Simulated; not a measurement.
The numbers below are computed, except where a source is named.
Neutral potassium, 19 electrons, occupied as [Ar] 4s1.

Level of theory: scalar-relativistic Kohn-Sham, PBEsol, spin-polarised, spherical densities, point nucleus; open shells are filled with parallel spins first (a radial shooting solver on a logarithmic mesh with Libxc functionals).

Energy parts (eV):
| part | energy |
|---|---|
| total | -16361.963 |
| kinetic | 16457.558 |
| electron-nucleus | -38963.988 |
| Hartree | 7029.887 |
| exchange-correlation | -885.421 |

Orbitals (lengths in bohr, moments of r in powers of bohr; r(max) is where P^2 peaks; r(90%) holds 90 % of the orbital's charge):
\begin{tabular}{lrrrrr}
orbital & occ. & eigenvalue (eV) & <r^4> & r(90%) & r(max) \\ \hline
1s up & 1 & -3517.116 & 0.0002021 & 0.145 & 0.05307 \\
1s down & 1 & -3517.103 & 0.0002021 & 0.145 & 0.05307 \\
2s up & 1 & -352.7648 & 0.05691 & 0.605 & 0.3185 \\
2s down & 1 & -352.7511 & 0.05691 & 0.605 & 0.3185 \\
2p up & 3 & -279.8035 & 0.04896 & 0.580 & 0.2627 \\
2p down & 3 & -279.7910 & 0.04895 & 0.580 & 0.2627 \\
3s up & 1 & -35.1891 & 5.836 & 1.92 & 1.077 \\
3s down & 1 & -35.1407 & 5.785 & 1.91 & 1.077 \\
3p up & 3 & -18.7336 & 11.32 & 2.25 & 1.156 \\
3p down & 3 & -18.6574 & 11.01 & 2.24 & 1.156 \\
4s up & 1 & -2.5431 & 1265 & 7.37 & 4.170 \\
\end{tabular}

The highest occupied level is 4s up at -2.543 eV. For comparison, the ionisation energy in NIST's Atomic Spectra Database is 4.341 eV (measured). In exact Kohn-Sham theory the highest level is minus the ionisation energy, but local and semilocal functionals leave it too shallow, through self-interaction and a potential that decays too fast; potentials with the right tail come closer.

The calculation behind this took 0.19 s of wall time on one thread (processor not recorded).
